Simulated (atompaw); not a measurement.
Plane-wave convergence, PAW (atompaw) potential for curium (Cm)

- Element: Cm
- Generator: atompaw 4.2.0.5
- Type: PAW
- Functional: LDA (PW92)
- Relativity: scalar-relativistic
- Frozen core: [Xe] 4f14 5d10 6s2
- Valence charge: 16
- Reference configuration: 5f7 6p6 6d1 7s1 7p1
- Partial waves: 7s (bound): rc 3.00 bohr; 7s channel at -0.05 Ry: rc 3.00 bohr; 6p (bound): rc 2.35 bohr; 7p (bound): rc 2.55 bohr; 6d (bound): rc 3.00 bohr; 6d channel at 2.95 Ry: rc 3.00 bohr; 5f (bound): rc 1.50 bohr; 5f channel at 0.7 Ry: rc 1.50 bohr
- Local potential: bessel scheme, radius 2.90 bohr
- Core correction: smooth core density matched at 2.15 bohr
- Augmentation charge: besselshape compensation charge, radius 2.95 bohr; PAW radius 3.00 bohr; waves and projectors: custom rrkj gramschmidtortho

The pseudo-atom Hamiltonian at the reference potential is diagonalised in spherical Bessel functions j_l(qr) that vanish at 20 bohr, with q² up to the cutoff. All-electron valence levels (Ry): 7s -0.4194, 6p -2.0346, 7p -0.1396, 6d -0.2496, 5f -0.6248.

Problem. How do the lowest levels (Ry) of each channel move with the cutoff, and are there ghosts?

Solution.

```tsv
cutoff (Ry)	s #1	s #2	p #1	p #2	p #3	d #1	f #1	f #2	Σ f·Δε (mRy)
8	-0.4193	-0.0367	-2.0004	-0.1211	0.0301	-0.2434	0.0739	0.1767	5120.7
18	-0.4194	-0.0368	-2.0341	-0.1389	0.0241	-0.2496	0.0736	0.1739	4892.1
40	-0.4194	-0.0368	-2.0345	-0.1396	0.0238	-0.2496	-0.4816	0.0745	1002.6
60	-0.4194	-0.0368	-2.0346	-0.1396	0.0238	-0.2496	-0.6224	0.0743	16.9
110	-0.4194	-0.0368	-2.0346	-0.1396	0.0238	-0.2496	-0.6246	0.0743	1.3
180	-0.4194	-0.0368	-2.0346	-0.1396	0.0238	-0.2496	-0.6248	0.0743	0.2
400	-0.4194	-0.0368	-2.0346	-0.1396	0.0238	-0.2496	-0.6248	0.0743	0.0
```

Result: no extra level below or beside the all-electron valence levels (s, p, d, f tested); 10 mRy is reached at 80 Ry and 1 mRy at 140 Ry.

Cost: the atompaw run behind this took 24 s on one thread (processor not recorded).
